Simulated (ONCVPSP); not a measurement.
**How hard is this P ONCV potential?**

- Element: phosphorus
- Generator: ONCVPSP 4.0.1
- Type: optimised norm-conserving Vanderbilt (ONCV)
- Functional: LDA (Perdew-Zunger)
- Relativity: non-relativistic
- Frozen core: [Ne]
- Valence charge: 5
- Reference configuration: 3s2 3p3
- Partial waves: 3s: rc 1.70 bohr, ncon 4, nbas 8, qcut 4.8 1/bohr, 2 projectors, debl 2.7 Ha; 3p: rc 1.35 bohr, ncon 3, nbas 6, qcut 5.8 1/bohr, 3 projectors, debl 2.3 Ha; d scattering state at 0.15 Ha: rc 1.30 bohr, ncon 3, nbas 7, qcut 6.7 1/bohr, 2 projectors, debl 1.9 Ha
- Local potential: polynomial inside 0.90 bohr (lpopt 5, dvloc0 0 Ha)
- Core correction: Teter function, fcfact 6, rcfact 1.3

For each optimised wave give the share of its norm inside rc, the residual kinetic energy above qcut (Ha) and the cutoffs (Ha) for errors of 10, 1, 0.1 and 0.01 mHa per electron.

```tsv
wave	norm inside rc	residual KE	10 mHa	1 mHa	0.1 mHa	0.01 mHa
3s	0.448	2.3e-04	6.7	9.7	17.4	54.7
s projector 2	0.103	9.8e-04	8.6	11.6	23.2	55.1
3p	0.137	1.1e-04	3.1	4.5	19.1	84.3
p projector 2	0.097	8.3e-03	6.1	78.3	122.2	not reached
p projector 3	0.106	1.8e-02	63.4	126.5	not reached	not reached
d projector 1	0.032	1.5e-04	8.4	16.4	24.1	104.3
d projector 2	0.223	5.5e-03	20.6	27.9	72.1	145.2
```

The occupied waves need 9.7 Ha and 19 Ha for 1 and 0.1 mHa. The cutoffs count occupied waves only; projector 3 of the p channel, the hardest unoccupied one, needs 127 Ha at the loose tolerance. Note: ghosts flagged at negative energy: p at -80.4 eV; GHOST(+) flagged for s at 108.7 eV. A true bound ghost makes a file unfit for plane-wave use.

Timing: the ONCVPSP run behind this needed 2.6 s (wall time) on one thread (processor not recorded).
